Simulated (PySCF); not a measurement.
NMR parameters of (Me2Al-mu-OEt)2

(Me2Al-mu-OEt)2, C8H22Al2O2, point group C1.

Geometry:
```tsv
atom	x (Å)	y (Å)	z (Å)
Al1	-0.635	1.276	-0.292
C2	-0.530	2.009	-2.108
C3	-1.583	2.211	1.146
O4	0.998	0.591	0.305
C5	2.189	1.258	0.673
C6	3.138	1.391	-0.498
Al7	0.608	-1.235	0.284
C8	0.517	-1.945	2.111
C9	1.539	-2.200	-1.147
O10	-1.023	-0.553	-0.321
C11	-2.213	-1.220	-0.693
C12	-3.083	-1.521	0.508
H13	-0.058	3.007	-2.122
H14	0.053	1.359	-2.781
H15	-1.528	2.136	-2.560
H16	-1.180	3.222	1.328
H17	-1.530	1.661	2.100
H18	-2.652	2.347	0.904
H19	1.926	2.252	1.075
H20	2.663	0.703	1.501
H21	2.670	1.957	-1.317
H22	3.420	0.401	-0.888
H23	4.057	1.916	-0.195
H24	0.146	-2.984	2.138
H25	-0.144	-1.341	2.755
H26	1.510	-1.960	2.592
H27	1.074	-3.179	-1.354
H28	1.541	-1.633	-2.093
H29	2.591	-2.410	-0.887
H30	-1.945	-2.149	-1.225
H31	-2.756	-0.591	-1.418
H32	-4.001	-2.043	0.198
H33	-2.549	-2.159	1.228
H34	-3.369	-0.593	1.024
```

GIAO calculations in PySCF 2.14.0 with density-fitted response routines on the PBE0-D3(BJ)/def2-SVP structure: isolated species, non-relativistic, equivalent atoms averaged; basis pcSseg-1 (pcSseg-2 on Al).

**Question.** Give the isotropic shieldings (ppm) with B3LYP, PBE, PBE0.

**Answer.** 
| atoms | environment | B3LYP | PBE | PBE0 |
| --- | --- | --- | --- | --- |
| Al1/Al7 | aluminium bonded to 2 C, 2 O | 394.4 | 385.1 | 401.8 |
| O4/O10 | oxygen bonded to C, 2 Al | 266.7 | 257.2 | 272.0 |
| C5/C11 | carbon bonded to C, O, 2 H | 118.3 | 117.9 | 124.6 |
| C6/C12 | carbon bonded to C, 3 H | 158.3 | 159.1 | 164.0 |
| C2/C3/C8/C9 | carbon bonded to Al, 3 H | 191.7 | 192.4 | 196.4 |
| H19/H20/H30/H31 | hydrogen on a carbon bonded to C, O | 27.69 | 27.38 | 27.59 |
| H21/H22/H23/H32/H33/H34 | hydrogen on a carbon bonded to C | 30.12 | 29.96 | 30.02 |
| H13/H14/H15/H16/H17/H18/H24/H25/H26/H27/H28/H29 | hydrogen on a carbon bonded to Al | 32.07 | 31.87 | 31.94 |
| HOMO–LUMO gap (eV) | – | 7.01 | 5.45 | 7.52 |

**Question.** And the chemical shifts, against references computed in the same way?

**Answer.** 
```tsv
atoms	nucleus, reference	B3LYP	PBE	PBE0
Al1/Al7	27Al, [Al(H2O)6]3+	176.8	175.7	174.4
O4/O10	17O, H2O	67.4	77.5	62.6
C5/C11	13C, TMS	60.9	62.2	59.8
C6/C12	13C, TMS	21.0	20.9	20.4
C2/C3/C8/C9	13C, TMS	-12.5	-12.4	-12.0
H19/H20/H30/H31	1H, TMS	3.70	3.82	3.68
H21/H22/H23/H32/H33/H34	1H, TMS	1.26	1.24	1.25
H13/H14/H15/H16/H17/H18/H24/H25/H26/H27/H28/H29	1H, TMS	-0.69	-0.67	-0.67
```

**Question.** Which part of the shielding of Al1/Al7 depends on the functional?

**Answer.** Diamagnetic: B3LYP 804, PBE 805, PBE0 804 ppm; paramagnetic: B3LYP -410, PBE -420, PBE0 -402 ppm. The diamagnetic part, set mainly by inner electrons, hardly moves; the paramagnetic part goes with low-lying magnetically allowed excitations and carries the spread.

Experimental scales use liquid or dissolved standards, which lie at an offset from isolated H2O (liquid H2O: subtract about 36 ppm).

Wall-clock times with 34 atoms in the input: B3LYP/pcSseg-1 Al:pcSseg-2 NMR shielding, 61 s; PBE/pcSseg-1 Al:pcSseg-2 NMR shielding, 70 s; PBE0/pcSseg-1 Al:pcSseg-2 NMR shielding, 74 s. They ran on 2 threads of Intel Xeon 6975P-C. Each time covers all that its run computed. The hosts were shared with other jobs.
